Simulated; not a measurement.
**Molecular dynamics of ClH7SiSn**

input.yaml

```yaml
crystal:
  periodic: [false, false, false]
  atoms:
    - { symbol: Sn, position_ang: [0.027425, 0.088588, -0.067561] }
    - { symbol: H, position_ang: [1.025672, -0.572078, 1.514431] }
    - { symbol: H, position_ang: [1.240452, -0.55352, -1.090785] }
    - { symbol: Cl, position_ang: [-0.895092, 1.834528, -1.554583] }
    - { symbol: H, position_ang: [-1.425101, -0.515323, 0.607408] }
    - { symbol: Si, position_ang: [0.898061, 2.545052, 1.247059] }
    - { symbol: H, position_ang: [1.710531, 2.602024, 2.521414] }
    - { symbol: H, position_ang: [1.682914, 3.179896, 0.138806] }
    - { symbol: H, position_ang: [-0.425951, 3.207548, 1.482312] }
    - { symbol: H, position_ang: [0.998091, 0.708486, 1.4423] }
basis:
  gaussian: { orbitals: def2-SVP }
hamiltonian:
  xc: pbe
  dispersion: d4
md:
  timestep: 0.5
  n_steps: 200
  ensemble: nve
  temperature: 300.0
  initial_velocities: maxwell_boltzmann
  seed: 5162
```

Run as:

```bash
$ dft run input.yaml --threads 2 --pin off --max-ram 3072MiB --backend cpu --events-out ev --progress --plain --runs-dir out
```

It starts at the highest image of a converged band. Of that band: Beside the main top the profile has a ripple of under 15 meV (maxima at images 4, 7), which may be a very shallow well or noise. Neighbouring images differ by up to 2.4 eV, so the band resolves the path poorly. A vibrational analysis at the climbing image gives one clearly imaginary mode, 1411i cm⁻¹: a first-order saddle point.

Output, in part (step lines, the closing report, with atoms numbered from 0):

```
md step     0: t =     0.00 fs  T =   300.0 K  F+E_penalty+E_count = -26326.97862747 eV  E_kin = 0.310224 eV  conserved = -26326.66840347 eV  (26 SCF iters)
md step     1: t =     0.50 fs  T =   296.7 K  F+E_penalty+E_count = -26326.97517676 eV  E_kin = 0.306792 eV  conserved = -26326.66838451 eV  (29 SCF iters)
md step     2: t =     1.00 fs  T =   287.2 K  F+E_penalty+E_count = -26326.96533940 eV  E_kin = 0.297018 eV  conserved = -26326.66832114 eV  (29 SCF iters)
md step     3: t =     1.50 fs  T =   272.6 K  F+E_penalty+E_count = -26326.95012323 eV  E_kin = 0.281902 eV  conserved = -26326.66822163 eV  (29 SCF iters)
md step     4: t =     2.00 fs  T =   254.3 K  F+E_penalty+E_count = -26326.93110396 eV  E_kin = 0.263003 eV  conserved = -26326.66810070 eV  (29 SCF iters)
md step     5: t =     2.50 fs  T =   234.2 K  F+E_penalty+E_count = -26326.91019164 eV  E_kin = 0.242214 eV  conserved = -26326.66797793 eV  (30 SCF iters)
md step     6: t =     3.00 fs  T =   214.2 K  F+E_penalty+E_count = -26326.88932407 eV  E_kin = 0.221451 eV  conserved = -26326.66787347 eV  (30 SCF iters)
md step     7: t =     3.50 fs  T =   195.7 K  F+E_penalty+E_count = -26326.87015532 eV  E_kin = 0.202353 eV  conserved = -26326.66780252 eV  (29 SCF iters)
[... lines left out ...]
Total energy: -26328.77149983 eV, -967.5645063366 hartree
Atom 0 at    -0.131063    -0.312893    -0.277656 Å, force    -1.358165    -1.033500     0.084473 eV/Å
Atom 1 at     1.199699    -1.267945     0.232009 Å, force     0.674206     0.374279    -0.359528 eV/Å
Atom 2 at    -1.046686    -1.090456    -1.571283 Å, force     0.372228     0.051444     0.343493 eV/Å
Atom 3 at    -0.436323     1.892241    -1.043452 Å, force     0.499350     0.489814    -0.072165 eV/Å
Atom 4 at    -1.020267    -0.351491     1.204159 Å, force    -0.176699     0.147540    -0.003319 eV/Å
Atom 5 at     1.033755     3.988765     1.512037 Å, force     1.367766    -0.981772    -0.467561 eV/Å
Atom 6 at     1.616812     4.851789     2.592045 Å, force    -0.312790     0.065993     0.234460 eV/Å
Atom 7 at    -0.230678     4.541044     0.926168 Å, force     0.204856     0.179087    -0.167710 eV/Å
Atom 8 at     0.690940     2.579192     2.027547 Å, force     0.172172     0.547945    -0.022110 eV/Å
Atom 9 at     2.346613     3.821869     0.589038 Å, force    -1.442924     0.159171     0.429968 eV/Å
Dipole moment:     0.089282    -0.368277     0.038643 e Å
```

The steps, from the saved trajectory:

```csv
time (fs),T (K),potential energy less start (eV),conserved less start (meV/atom)
0,300,0.000,0.00
3,214,0.089,0.05
6,147,0.159,0.05
9,158,0.148,0.06
12,284,0.017,0.03
15,429,-0.133,0.03
18,692,-0.405,-0.02
21,852,-0.572,-0.04
24,767,-0.482,0.07
27,889,-0.609,-0.04
30,844,-0.562,0.03
33,867,-0.586,0.04
36,1053,-0.779,-0.03
39,1092,-0.818,0.05
42,1279,-1.012,0.04
45,1518,-1.260,-0.08
48,1533,-1.274,0.09
51,1783,-1.535,-0.06
54,1837,-1.589,0.04
57,1969,-1.725,0.03
60,2116,-1.878,-0.08
63,2008,-1.765,0.06
66,2013,-1.772,-0.07
69,1763,-1.513,0.04
72,1662,-1.408,0.06
75,1793,-1.544,-0.06
78,1738,-1.486,0.10
81,1992,-1.750,-0.05
84,2123,-1.885,-0.02
87,2119,-1.881,0.07
90,2372,-2.144,-0.06
93,2378,-2.149,-0.01
96,2322,-2.091,-0.03
99,2158,-1.922,-0.02
```

All steps were run. The conserved energy stayed within 0.13 meV per atom of its start (net change 0.019 meV per atom), so the integration is sound. The kinetic energy rose, since the run started high on the potential surface and went downhill. It ends in pieces (ClH3Sn + H4Si), so much of that is their flight and rotation, not heat. A run of 0.1 ps of so small a system gives no equilibrium averages. The orbitals stay closed-shell, which can raise the energy where a bond breaks towards radicals; this wasn't checked here.

Between its relaxed ends the band would form Sn1–Si6, H2–H10 and break Sn1–H2, Si6–H10. These pairs go: Sn1–Si6 2.92 → 4.80 Å, H2–H10 1.28 → 5.23 Å, Sn1–H2 1.98 → 1.72 Å, Si6–H10 1.85 → 1.61 Å. In the last frame they stand as before the step (other bonds may differ from the relaxed reactants and products). Also parted: Sn1–H10 1.90 → 4.90 Å. It ends as ClH3Sn + H4Si. Pairs count as bonded within 1.25 times the sum of covalent radii (0.12 Å more for H–H).

Last frame:

```xyz
10
Properties=species:S:1:pos:R:3
Sn -0.131 -0.313 -0.278
H 1.200 -1.268 0.232
H -1.047 -1.091 -1.571
Cl -0.436 1.892 -1.044
H -1.020 -0.351 1.204
Si 1.034 3.989 1.512
H 1.617 4.852 2.592
H -0.231 4.541 0.926
H 0.691 2.579 2.027
H 2.347 3.822 0.589
```

Time of the run: 7 min on 2 threads of Intel(R) Xeon(R) Platinum 8259CL CPU @ 2.50GHz (Skylake/Cascade Lake) (shared host), peak memory 0.16 GiB.
